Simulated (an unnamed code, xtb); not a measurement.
One start relaxed at several levels (xtb for GFN2-xTB, else the unnamed code in def2-TZVP with def2 ECPs; the unnamed code runs restricted): WF3Cl3, start shape: trigonal prismatic.

```xyz
7

W     -0.0397    -0.0841    -0.0885
Cl     0.3968     2.5548    -0.2420
Cl    -1.1060     0.6252     2.2647
Cl     2.2197     0.0218     1.3475
F     -0.5788     0.1947    -2.2265
F     -1.8254    -1.4060    -0.1471
F      0.9334    -1.9065    -0.9080
```
Charge 0, spin multiplicity 1.

The start has about C3v symmetry, which a relaxation tends to keep; saddle points are then followed down their imaginary modes, and whether a run stops on one can hang on numerical noise. Bonds are judged by distance (1.2 times the sum of covalent radii, 1.32 for bridging hydrogen, 1.5 where pieces are held stiffly; atoms across a flat four-ring of two O, N, S or halogen bridges, and doubly bridged s-block atoms, are not joined).

```json
[
 {"level": "GFN2-xTB", "first stationary point": "first-order saddle, 50i cm⁻¹", "lowering from it (kcal/mol)": "8.6", "final structure": "same bonds, octahedral, trans Cl/F, Cl/F, Cl/F", "point group": "C3v", "Cl–W bonds (Å)": "2.237", "F–W bonds (Å)": "1.858 to 1.859", "lowest mode (cm⁻¹)": "85", "rough cost (core-s, shared machine)": "-"},
 {"level": "PBE", "first stationary point": "first-order saddle, 84i cm⁻¹", "lowering from it (kcal/mol)": "15.5", "final structure": "same bonds, octahedral, trans Cl/F, Cl/F, Cl/F", "point group": "C3v", "Cl–W bonds (Å)": "2.289", "F–W bonds (Å)": "1.874", "lowest mode (cm⁻¹)": "107", "rough cost (core-s, shared machine)": "600"},
 {"level": "B3LYP (VWN5)", "first stationary point": "(withheld)", "lowering from it (kcal/mol)": "(withheld)", "final structure": "same bonds, octahedral, trans Cl/F, Cl/F, Cl/F", "point group": "C3v", "Cl–W bonds (Å)": "(withheld)", "F–W bonds (Å)": "(withheld)", "lowest mode (cm⁻¹)": "(withheld)", "rough cost (core-s, shared machine)": "1000"}
]
```

Question: Estimate the withheld B3LYP (VWN5) entries.

Answer: 
- B3LYP (VWN5), first stationary point: first-order saddle, 85i cm⁻¹
- B3LYP (VWN5), Cl–W bonds (Å): 2.288
- B3LYP (VWN5), F–W bonds (Å): 1.864
- B3LYP (VWN5), lowest mode (cm⁻¹): 106
- B3LYP (VWN5), lowering from it (kcal/mol): 15.5

Spin–orbit coupling is left out, which matters for heavy atoms.
GFN2-xTB: Another start of this set ends 7.17 kcal/mol lower at this level (octahedral, trans Cl/Cl, Cl/F, F/F; that end against this one: Cl–W 2.24/2.29 against 2.24 Å; sorted bond angles differing by up to 89°; C2v).
PBE: Another start of this set ends 1.10 kcal/mol lower at this level (octahedral, trans Cl/Cl, Cl/F, F/F; that end against this one: sorted bond angles differing by up to 91°; C2v).
B3LYP (VWN5): Another start of this set ends 1.50 kcal/mol lower at this level (octahedral, trans Cl/Cl, Cl/F, F/F; that end against this one: sorted bond angles differing by up to 91°; C2v).
